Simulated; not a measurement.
Values are calculated unless marked as measured or tabulated.
Q: All-electron atom: Db in [Rn] 5f14 6d3 7s2 (the NIST ground configuration). Code: a radial shooting solver on a logarithmic mesh with Libxc functionals. Model: Dirac Kohn-Sham, PBE, spin-unpolarised, spherical densities, finite nucleus; open shells fill j = l - 1/2 first; Fermi nuclear charge, rms radius 5.96 fm (estimated from 0.836 A^(1/3) + 0.57 fm). Some entries of the table are withheld. Estimate them.

orbital  occ.  eigenvalue (eV)  <r> (bohr)
1s1/2       2        -161074.2     0.01106
2s1/2       2        -31734.66     0.04547
2p1/2       2        -30814.16     0.03592
2p3/2       4        -23242.70     0.04810
3s1/2       2        -8336.470      0.1195
3p1/2       2        -7897.913      0.1111
3p3/2       4        -6094.559      0.1328
3d3/2       4        -5406.973         (1)
3d5/2       6        -5075.061         (2)
4s1/2       2        -2284.332      0.2570
4p1/2       2        -2075.331      0.2531
4p3/2       4        -1575.219      0.2937
4d3/2       4        -1247.588      0.2861
4d5/2       6        -1161.682      0.2974
4f5/2       6        -730.2150         (3)
4f7/2       8        -705.6831         (4)
5s1/2       2        -546.2026      0.5163
5p1/2       2        -456.7616      0.5285
5p3/2       4        -321.6385      0.6119
5d3/2       4        -191.0704      0.6598
5d5/2       6        -171.3802      0.6871
6s1/2       2         -82.2779         (5)
6p1/2       2              (6)       1.222
6p3/2       4              (7)       1.495
5f5/2       6         -24.0815      0.8895
5f7/2       8         -20.7536      0.9166
7s1/2       2          -6.1057       3.167
6d3/2       3          -3.2130       2.467
6d5/2       0          -2.1458       2.770

A: 
(1) 3d3/2 <r> (bohr): 0.1136
(2) 3d5/2 <r> (bohr): 0.1197
(3) 4f5/2 <r> (bohr): 0.2781
(4) 4f7/2 <r> (bohr): 0.2834
(5) 6s1/2 <r> (bohr): 1.115
(6) 6p1/2 eigenvalue (eV): -53.8956
(7) 6p3/2 eigenvalue (eV): -31.3639

The run behind this took 0.3 s of wall time on one thread (processor not recorded).
